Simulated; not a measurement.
Computed with an electronic-structure code on PBE0-D4/def2-TZVP structures; ΔE is electronic, products minus reactants. CCSD(T)/CBS adds triple-zeta CCSD(T) − MP2 to the extrapolated MP2 energy (def2 sets, frozen cores). This one scheme is used for every species. Functionals use def2-TZVPP. B3LYP here is the variant with VWN-RPA as its local correlation; programs differ in this. Each species was taken in one conformer, which may not be the lowest.

Reaction (redistribution): `FBF` + `OCC[SiH2]Cl` → `OCCBF` + `F[SiH2]Cl`

```tsv
level	ΔE (kcal/mol)	difference from CCSD(T)/CBS
PBE-D4	4.7	1.9
r2SCAN-D4	3.2	0.4
PBE0-D4	4.4	1.6
ωB97M-V	3.1	0.3
B2PLYP	2.7	-0.1
PBE	4.0	1.2
r2SCAN	3.0	0.2
PBE0	3.8	1.0
B3LYP	2.4	-0.4
HF/def2-TZVPP	1.7	-1.1
MP2/def2-TZVPP	3.7	0.9
SCS-MP2/def2-TZVPP	3.0	0.2
CCSD/def2-TZVPP	3.1	0.3
CCSD(T)/def2-TZVPP	3.6	0.8
HF/def2-QZVPP	1.4	-1.4
CCSD/CBS(def2)	2.4	-0.4
CCSD(T)/CBS	2.8	0
```

Largest T1 diagnostic among the species: 0.013.

In def2-TZVPP, CCSD(T) changes the Hartree–Fock value by +1.8 kcal/mol (the triples alone add +0.5 kcal/mol) and MP2 changes it by +2.0 kcal/mol. The D4 term adds +1.1 kcal/mol with B3LYP and +0.6 kcal/mol with PBE0; it sums over pairs of atoms, weighted by their polarisabilities, and B3LYP, whose exchange is more repulsive, gets the larger term.

CCSD(T)/CBS has its own doubt, a few kJ/mol and more with outer-core shells, so smaller differences from it don't rank the levels.

Wall-clock times of runs on species here (4 to 12 atoms): PBE-D4/def2-TZVPP single point (4 runs), 0.75 to 2.9 s each; CCSD(T)/def2-TZVPP single point (4 runs), 4.1 s to 3.7 min each. They ran on 2 to 4 threads of various AMD EPYC, Arm Neoverse and Intel Xeon processors (where recorded). Some hosts were shared, and the program was a development build.
